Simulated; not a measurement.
B15N15H36 rod of 6 cages (charge 0, multiplicity 1)

All values below come from PBE-D3(BJ)/def2-SVP.

HOMO: -3.53 eV
dipole moment: 35.95 D
LUMO: -2.64 eV
HOMO–LUMO gap: 0.89 eV
vertical ionisation energy (Delta-SCF): 5.90 eV
total energy: -1214.3267 Ha

```xyz
66

B     -0.4620     1.3284    -0.5042
N     -1.3134     0.4311     0.4682
N      0.4617     0.4617    -1.3405
N      0.5392     2.2942     0.4825
B     -2.3225    -0.5291    -0.5096
B     -0.4954    -0.4953    -2.3066
B     -0.4709    -0.4709     1.3459
B      1.3284    -0.4620    -0.5042
B      1.3319     1.3319    -2.2917
B      1.4052     1.4051     1.3713
B      1.3890     3.2136    -0.4612
N     -1.3913    -1.3913    -1.3609
N      0.4311    -1.3134     0.4682
N      0.5024     0.5024     2.2974
N      2.2943     0.5392     0.4825
N      2.2965     2.2964    -1.2898
B     -0.5291    -2.3225    -0.5096
B      3.2136     1.3890    -0.4612
N     -3.1786    -1.4259     0.4548
N     -1.3442    -1.3442     2.2818
N      2.3458     2.3458     2.3123
N      2.3567     4.1293     0.5235
B     -2.3212    -2.3212    -2.3113
B     -2.3532    -2.3532     1.3530
B      3.2981     3.2981     1.4550
N     -1.4259    -3.1786     0.4548
N      4.1293     2.3567     0.5235
B     -4.1839    -2.3512    -0.4579
N     -3.2140    -3.2140    -1.3308
B     -2.3512    -4.1839    -0.4579
H     -1.1654     2.1270    -1.0988
H     -1.9845     1.0184     0.9813
H     -0.1271     2.8799     1.0049
H     -3.0192     0.2763    -1.1077
H      0.2680    -1.1863    -2.9741
H     -1.1863     0.2680    -2.9741
H      2.1270    -1.1655    -1.0988
H      2.1295     0.6726    -2.9495
H      0.6726     2.1295    -2.9495
H      0.7124     4.0023    -1.0996
H      1.0184    -1.9845     0.9813
H     -0.0991     1.0641     2.9206
H      1.0641    -0.0991     2.9206
H      2.8799    -0.1271     1.0049
H      2.8160     2.8160    -2.0074
H      0.2763    -3.0192    -1.1077
H      4.0023     0.7124    -1.0996
H     -3.8468    -0.8592     0.9909
H     -1.9788    -0.8169     2.8978
H     -0.8169    -1.9788     2.8978
H      1.7818     2.9330     2.9475
H      2.9330     1.7817     2.9475
H      1.7731     4.7878     1.0610
H      2.9091     4.7519    -0.0853
H     -1.5955    -3.0473    -2.9924
H     -3.0473    -1.5955    -2.9924
H     -2.9797    -2.9797     2.2029
H      3.9907     3.9907     2.1945
H     -0.8593    -3.8468     0.9909
H      4.7878     1.7730     1.0610
H      4.7519     2.9091    -0.0853
H     -4.8781    -1.5857    -1.1297
H     -4.8579    -3.0352     0.3227
H     -3.7962    -3.7962    -1.9452
H     -1.5858    -4.8781    -1.1297
H     -3.0353    -4.8578     0.3227
```
Charge 0, spin multiplicity 1.
